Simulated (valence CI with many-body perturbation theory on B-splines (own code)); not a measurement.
Mt77+: electric-dipole lines

Level of theory: configuration interaction combined with many-body perturbation theory (CI+MBPT): four valence electrons over a frozen Dirac-Fock core [Ar] 3d10, radial functions for each j: 11 s, 11 p, 10 d, 8 f, 5 g, 2 h, with the one-electron correlation potential Σ1 (screened to all orders), the two-electron term Σ2, the three-electron term Σ3, Breit, model QED; selected single and double excitations, second order for the rest, scaled by the run's own slope (own B-spline code, finite nucleus).

No measured spectrum was set against this ion. As an estimate, large intervals hold to a few tenths of a per cent, small ones and those within an open d or f shell to about a per cent. Among the levels kept, up to 590 cm⁻¹ of a level comes from second order outside the variational space, and about a tenth of that is noise between levels of different J, which matters for small intervals.

Lines 151 to 200 of 564 in falling wavelength, among levels below 2746.8 eV, chosen from the strongest by gf and those to the six lowest levels. Wavelengths and rates use the calculated energies. Electric multipoles are in the length gauge, E1 and E2 with the static RPA response of the core. Weak lines are less certain than strong ones. Lines between different terms over intervals too small for the method are left out, as are lines whose strength nearly cancels. The highest levels of a list are the least certain.

Levels are named by their leading jj configuration (3d3/2^4 stands for four electrons in 3d with j = 3/2), which in mixed levels can hold well under half, so a name can repeat and another be missing. Letters in brackets count levels of one name in rising energy.

```csv
λ vac (nm),Upper,Lower,A (s⁻¹),S (a.u.)
2.924,(4s 4p1/2 4d5/2^2) J=2 [a],(4s 4p1/2 4p3/2 4d5/2) J=1 [b],3.49e+11,2.15e-02
2.922,(4s 4p1/2 4d3/2 4d5/2) J=3 [b],(4s 4p1/2 4p3/2 4d3/2) J=3 [c],3.58e+11,3.08e-02
2.918,(4s 4p1/2 4d3/2 4d5/2) J=4 [a],(4s 4p1/2 4p3/2 4d3/2) J=4,1.55e+11,1.71e-02
2.914,(4s 4p1/2 4d3/2 4d5/2) J=4 [b],(4s 4p1/2 4p3/2 4d3/2) J=3 [b],2.57e+11,2.82e-02
2.914,(4s 4p1/2 4p3/2 4d5/2) J=2 [b],(4s 4p1/2 4p3/2^2) J=2 [b],6.67e+11,4.07e-02
2.906,(4s 4p1/2 4p3/2 4d5/2) J=2 [b],(4s 4p1/2 4p3/2^2) J=1 [a],1.99e+11,1.20e-02
2.889,(4s 4p1/2 4d5/2^2) J=1 [a],(4s 4p1/2 4p3/2 4d5/2) J=2 [d],5.46e+11,1.95e-02
2.888,(4s 4p1/2 4d5/2^2) J=4 [b],(4s 4p1/2 4p3/2 4d5/2) J=3 [d],2.71e+12,2.90e-01
2.885,(4s 4p1/2 4d5/2^2) J=3 [b],(4s 4p1/2 4p3/2 4d5/2) J=2 [d],2.68e+12,2.23e-01
2.884,(4s 4p1/2 4d5/2^2) J=2 [b],(4s 4p1/2 4p3/2 4d5/2) J=3 [d],4.30e+11,2.55e-02
2.884,(4s 4p1/2 4d3/2 4d5/2) J=2 [d],(4s 4p1/2 4p3/2 4d3/2) J=2 [d],4.78e+11,2.83e-02
2.883,(4s 4p1/2 4d3/2 4d5/2) J=3 [b],(4s 4p1/2 4p3/2 4d3/2) J=3 [b],1.33e+11,1.10e-02
2.882,(4s 4p1/2 4d5/2^2) J=5,(4s 4p1/2 4p3/2 4d5/2) J=4 [c],1.57e+12,2.04e-01
2.873,(4s 4p1/2 4d5/2^2) J=2 [b],(4s 4p1/2 4p3/2 4d5/2) J=2 [c],7.22e+11,4.22e-02
2.866,(4s 4p1/2 4d5/2^2) J=3 [b],(4s 4p1/2 4p3/2 4d5/2) J=3 [d],3.32e+11,2.70e-02
2.864,(4s 4p1/2 4d5/2^2) J=4 [a],(4s 4p1/2 4p3/2 4d5/2) J=3 [b],7.11e+11,7.42e-02
2.864,(4s^2 4d3/2 4d5/2) J=3,(4s^2 4p3/2 4d3/2) J=3,5.23e+11,4.24e-02
2.863,(4s 4p1/2 4p3/2 4d5/2) J=1 [b],(4s 4p1/2 4p3/2^2) J=1 [b],3.80e+11,1.32e-02
2.859,(4s^2 4d5/2^2) J=2,(4s^2 4p3/2 4d5/2) J=1,1.29e+12,7.46e-02
2.858,(4s 4p1/2 4d5/2^2) J=2 [b],(4s 4p1/2 4p3/2 4d5/2) J=1 [c],3.98e+11,2.29e-02
2.855,(4s 4p1/2 4d3/2 4d5/2) J=1 [b],(4s 4p1/2 4p3/2 4d3/2) J=1 [c],3.56e+11,1.23e-02
2.855,(4s 4p1/2 4d5/2^2) J=3 [b],(4s 4p1/2 4p3/2 4d5/2) J=2 [c],1.51e+11,1.21e-02
2.851,(4s 4p1/2 4d3/2 4d5/2) J=3 [b],(4s 4p1/2 4p3/2 4d3/2) J=2 [b],4.07e+11,3.26e-02
2.846,(4s 4p1/2 4d5/2^2) J=1 [a],(4s 4p1/2 4p3/2 4d5/2) J=0,7.11e+11,2.43e-02
2.843,(4s 4p1/2 4d5/2^2) J=1 [a],(4s 4p1/2 4p3/2 4d5/2) J=1 [c],1.19e+12,4.03e-02
2.843,(4s^2 4d5/2^2) J=4,(4s^2 4p3/2 4d5/2) J=3,3.52e+12,3.59e-01
2.842,(4p1/2^2 4p3/2 4d5/2) J=2,(4p1/2^2 4p3/2^2) J=2,1.06e+12,5.99e-02
2.842,(4s 4p1/2 4d3/2 4d5/2) J=5,(4s 4p1/2 4p3/2 4d3/2) J=4,2.33e+11,2.90e-02
2.836,(4s 4p1/2 4p3/2 4d5/2) J=1 [a],(4s 4p1/2 4p3/2^2) J=0,6.56e+11,2.22e-02
2.835,(4s 4p1/2 4d3/2 4d5/2) J=3 [a],(4s 4p1/2 4p3/2 4d3/2) J=3 [a],4.95e+11,3.90e-02
2.834,(4s 4p1/2^2 4d5/2) J=2,(4s 4p1/2^2 4p3/2) J=1,1.54e+12,8.63e-02
2.830,(4s 4p1/2 4d3/2 4d5/2) J=1 [b],(4s 4p1/2 4p3/2 4d3/2) J=1 [b],8.23e+11,2.76e-02
2.828,(4s 4p1/2 4d5/2^2) J=3 [a],(4s 4p1/2 4p3/2 4d5/2) J=4 [c],2.77e+11,2.17e-02
2.827,(4s 4p1/2 4d5/2^2) J=2 [a],(4s 4p1/2 4p3/2 4d5/2) J=1 [a],6.37e+11,3.55e-02
2.823,(4s 4p1/2 4p3/2 4f5/2) J=3 [b],(4s 4p1/2 4p3/2 4d3/2) J=3 [b],3.34e+11,2.60e-02
2.821,(4s^2 4p3/2 4d5/2) J=2,(4s^2 4p3/2^2) J=2,1.30e+12,7.23e-02
2.818,(4s 4p1/2 4d3/2 4d5/2) J=4 [a],(4s 4p1/2 4p3/2 4d3/2) J=3 [a],3.22e+11,3.20e-02
2.817,(4s^2 4d5/2^2) J=2,(4s^2 4p3/2 4d5/2) J=3,5.02e+11,2.77e-02
2.817,(4s 4p1/2 4d5/2^2) J=4 [a],(4s 4p1/2 4p3/2 4d5/2) J=3 [a],2.07e+12,2.06e-01
2.817,(4s 4p1/2 4p3/2 4f5/2) J=2 [b],(4s 4p1/2 4p3/2 4d3/2) J=2 [c],5.19e+11,2.86e-02
2.816,(4s 4p1/2 4d3/2 4d5/2) J=1 [c],(4s 4p1/2 4p3/2 4d3/2) J=1 [d],1.09e+12,3.62e-02
2.814,(4s 4p1/2 4d5/2^2) J=5,(4s 4p1/2 4p3/2 4d5/2) J=4 [b],1.28e+12,1.55e-01
2.811,(4s 4p1/2 4d5/2^2) J=0,(4s 4p1/2 4p3/2 4d5/2) J=1 [b],2.18e+12,2.39e-02
2.811,(4s 4p1/2 4d3/2 4d5/2) J=0,(4s 4p1/2 4p3/2 4d3/2) J=1 [b],1.04e+12,1.14e-02
2.809,(4s^2 4p1/2 4f5/2) J=2,(4s^2 4p1/2 4d3/2) J=1,1.00e+12,5.48e-02
2.808,(4s 4p1/2 4d3/2 4d5/2) J=2 [b],(4s 4p1/2 4p3/2 4d3/2) J=2 [b],1.05e+12,5.74e-02
2.804,(4s 4p1/2 4d3/2 4d5/2) J=3 [a],(4s 4p1/2 4p3/2 4d3/2) J=2 [a],4.36e+11,3.32e-02
2.803,(4s 4p1/2 4d3/2 4d5/2) J=4 [b],(4s 4p1/2 4p3/2 4d3/2) J=4,2.85e+11,2.78e-02
2.801,(4s 4p1/2 4d5/2^2) J=1 [b],(4s 4p1/2 4p3/2 4d5/2) J=2 [c],1.99e+12,6.46e-02
2.800,(4s^2 4p1/2 4d5/2) J=2,(4s^2 4p1/2 4p3/2) J=2,2.53e+11,1.37e-02
```

The calculation behind this took 2.8 min on one thread of AMD EPYC 7R43 (Zen 3). The host was shared with other jobs, which can slow a run.
